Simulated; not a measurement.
Results of a calculation; reference values are marked as such.
Ta2+, 71 electrons, occupied as [Xe] 4f14 5d3.

Level of theory: Dirac Kohn-Sham, PBE, spin-unpolarised, spherical densities, finite nucleus; open shells are shared between the two j in proportion to 2j + 1; Fermi nuclear charge, rms radius 5.3507 fm (a radial shooting solver on a logarithmic mesh with Libxc functionals).

Energy parts (eV):
total: -425116.39
kinetic: 477014.57
electron-nucleus: -1059009.22
Hartree: 165502.48
exchange-correlation: -8624.22

Orbitals (lengths in bohr, moments of r in powers of bohr; r(90%) holds 90 % of the orbital's charge):
orbital,occ.,eigenvalue (eV),r(90%),small-component weight
1s1/2,2,-67269.84,0.0340,7.56e-02
2s1/2,2,-11563.44,0.122,1.71e-02
2p1/2,2,-11053.87,0.108,1.72e-02
2p3/2,4,-9783.729,0.118,1.55e-02
3s1/2,2,-2660.835,0.300,5.61e-03
3p1/2,2,-2433.883,0.292,5.55e-03
3p3/2,4,-2160.446,0.312,5.09e-03
3d3/2,4,-1776.510,0.285,4.97e-03
3d5/2,6,-1716.949,0.291,4.84e-03
4s1/2,2,-554.8445,0.659,1.84e-03
4p1/2,2,-461.1943,0.676,1.75e-03
4p3/2,4,-398.2402,0.724,1.57e-03
4d3/2,4,-244.1958,0.775,1.38e-03
4d5/2,6,-232.6294,0.792,1.33e-03
4f5/2,6,-41.2907,1.06,9.13e-04
4f7/2,8,-39.3082,1.08,8.91e-04
5s1/2,2,-88.3388,1.59,3.97e-04
5p1/2,2,-61.2312,1.78,3.23e-04
5p3/2,4,-52.4774,1.94,2.76e-04
5d3/2,1.2,-18.7267,3.04,1.25e-04
5d5/2,1.8,-18.0265,3.14,1.18e-04
6s1/2,0,-18.4218,4.17,6.18e-05
6p1/2,0,-13.2423,5.01,4.35e-05
6p3/2,0,-12.2699,5.32,3.92e-05

The highest occupied level is 5d5/2 at -18.026 eV. The configuration is held as typed, so some empty levels lie below it. The density falls to 0.001 e/bohr^3 at r = 3.76 bohr. The electron density at the nucleus is 1.313e+06 e/bohr^3. Summed over all electrons, <r^2> = 41.46 bohr^2, which gives a Langevin (diamagnetic) susceptibility term of -32.8 x 10^-6 cm^3/mol.

The run behind this needed 0.2 s on one thread (processor not recorded).
